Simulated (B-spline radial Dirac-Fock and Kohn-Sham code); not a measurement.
Level of theory: Dirac-Fock energy differences between relaxed states, corrected for Breit and QED terms; a radial atomic solver. Free neutral atoms.

Problem. Order these X-ray lines by photon energy, lowest first.
A. Ho Kα1
B. Gd Kα2
C. At Kα2
D. Gd Kβ1
E. Po Kβ1
F. Tm Kβ1

Solution. B (42305.8 eV), A (47544.3 eV), D (48687.8 eV), F (57502.5 eV), C (78942.2 eV), E (89796.0 eV).

Values without a named source are computed, but for edge energies of neutral atoms, which are taken from tables.
